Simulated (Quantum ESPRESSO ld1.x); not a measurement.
Values are calculated unless marked as measured or tabulated.
Question: All-electron atom: Np39+ in [Kr] 4d10 4f8 (the NIST ground configuration). Level of theory: Dirac Kohn-Sham, LDA (Slater exchange, Perdew-Zunger correlation), spin-unpolarised, spherical densities, point nucleus; open shells are shared between the two j in proportion to 2j + 1 (ld1.x of Quantum ESPRESSO 7.5).

Spin-orbit splittings of the eigenvalues, e(l+1/2) - e(l-1/2), with zeta = 2 splitting/(2l+1) and mean radii in bohr:

shell  occ.  splitting (eV)  zeta (eV)  <r> j=l-1/2  <r> j=l+1/2
2p        6            4041       2694      0.04493      0.05530
3p        6           940.7      627.2       0.1355       0.1539
3d       10               ?          ?       0.1325       0.1379
4p        6           269.6      179.8       0.3018       0.3337
4d       10           51.98      20.79       0.3248       0.3337
4f        8           14.97      4.276       0.3095       0.3134

Estimate the 3d splitting.

Answer: 190.2 eV (zeta = 76.08 eV).

Cost: the run behind this took 1.4 s (wall time) on one thread (processor not recorded).
